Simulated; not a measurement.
Tl2H2⁻. The state is a doublet with charge -1. Geometry relaxed at r2SCAN-D4/def2-TZVPD.

```tsv
atom	x (Å)	y (Å)	z (Å)
Tl1	-0.680	0.112	1.418
Tl2	0.812	-0.744	-1.129
H3	-1.139	-0.128	-0.624
H4	1.007	0.760	0.335
```

In the def2 sets Tl takes a core potential; there is no spin–orbit coupling. The structure comes from a short search, and lower isomers may exist.

Problem. Estimate the harmonic wavenumbers at UKS r2SCAN-D4/def2-TZVPD (unscaled). Is this a minimum?

Solution. 71, 463, 709, 804, 865, 993 cm⁻¹. Yes, no mode is imaginary beyond noise. Zero-point energy 23.4 kJ/mol. Run time 20 s (4 threads of AMD EPYC 9R45 on a shared host).
